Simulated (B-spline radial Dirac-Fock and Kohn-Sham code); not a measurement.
Core and valence levels of Rn

System: the Rn atom, configuration [Xe] 4f14 5d10 6s2 6p6; nuclear rms radius 5.6915 fm (A = 222).

Level of theory: relaxed Dirac-Fock hole states (ΔSCF) with Breit and QED corrections and a finite nucleus; a radial atomic solver. No correlation. Energies are counted from the vacuum level.

All terms are in eV, carry their sign (relaxation lowers the binding energy) and add up to the binding energy; ⟨r⟩ is the mean radius of the orbital in the initial state.

| subshell | −ε (Koopmans) | relaxation | Gaunt | retardation | QED | binding energy | ⟨r⟩ (bohr) |
| --- | --- | --- | --- | --- | --- | --- | --- |
| K (1s) | 99079.5 | -99.83 | -419.89 | 39.96 | -201.77 | 98398.0 | 0.015 |
| L1 (2s) | 18198.9 | -60.15 | -49.08 | 3.68 | -31.97 | 18061.4 | 0.062 |
| L2 (2p1/2) | 17478.7 | -65.52 | -83.55 | 8.39 | -1.53 | 17336.5 | 0.051 |
| L3 (2p3/2) | 14724.2 | -60.61 | -54.63 | 12.51 | -3.84 | 14617.6 | 0.060 |
| M1 (3s) | 4539.7 | -34.11 | -9.26 | 0.65 | -7.50 | 4489.5 | 0.162 |
| M2 (3p1/2) | 4214.9 | -35.53 | -16.06 | 1.35 | -0.56 | 4164.1 | 0.153 |
| M3 (3p3/2) | 3584.6 | -32.82 | -10.05 | 2.44 | -0.99 | 3543.2 | 0.170 |
| M4 (3d3/2) | 3063.1 | -36.27 | -7.06 | 0.66 | 0.56 | 3021.0 | 0.148 |
| M5 (3d5/2) | 2932.3 | -35.35 | -4.85 | 0.72 | 0.22 | 2893.0 | 0.153 |
| N1 (4s) | 1124.2 | -15.53 | -1.93 | 0.13 | -1.92 | 1104.9 | 0.356 |
| N2 (4p1/2) | 980.1 | -15.59 | -3.50 | 0.28 | -0.09 | 961.2 | 0.356 |
| N3 (4p3/2) | 819.6 | -14.12 | -1.92 | 0.55 | -0.20 | 803.9 | 0.390 |
| N4 (4d3/2) | 586.4 | -14.22 | -0.96 | 0.07 | 0.17 | 571.4 | 0.391 |
| N5 (4d5/2) | 556.2 | -13.76 | -0.46 | 0.08 | 0.09 | 542.1 | 0.402 |
| N6 (4f5/2) | 250.2 | -14.14 | 0.27 | -0.10 | 0.14 | 236.4 | 0.403 |
| N7 (4f7/2) | 243.0 | -13.90 | 0.49 | -0.09 | 0.11 | 229.6 | 0.409 |
| O1 (5s) | 228.8 | -5.83 | -0.29 | 0.01 | -0.41 | 222.3 | 0.776 |
| O2 (5p1/2) | 174.4 | -5.54 | -0.57 | 0.03 | 0.01 | 168.3 | 0.818 |
| O3 (5p3/2) | 140.8 | -4.90 | -0.24 | 0.09 | -0.02 | 135.8 | 0.897 |
| O4 (5d3/2) | 59.59 | -4.13 | 0.00 | -0.01 | 0.05 | 55.49 | 1.056 |
| O5 (5d5/2) | 54.88 | -3.94 | 0.07 | -0.01 | 0.03 | 51.03 | 1.090 |
| P1 (6s) | 29.16 | -1.07 | -0.02 | -0.01 | -0.06 | 28.00 | 1.921 |
| P2 (6p1/2) | 14.70 | -0.92 | -0.04 | 0.00 | 0.01 | 13.75 | 2.242 |
| P3 (6p3/2) | 10.45 | -0.63 | 0.00 | 0.01 | 0.00 | 9.83 | 2.582 |

For the deepest level, K (1s), the Breit terms make up -0.386 % of the binding energy, QED -0.205 % and orbital relaxation -0.101 %.

Spin-orbit splittings: 2p 2718.9 eV, 3p 620.9 eV, 3d 128.0 eV, 4p 157.3 eV, 4d 29.29 eV, 4f 6.80 eV, 5p 32.55 eV, 5d 4.46 eV.

Going to the tabulated ground configuration of the next ion removes an electron from P3 (6p3/2), computed at 9.83 eV. NIST lists 10.7485 eV as the ionisation energy of this species (measured), +0.92 eV from the computed value. The gap is mostly the missing electron correlation.
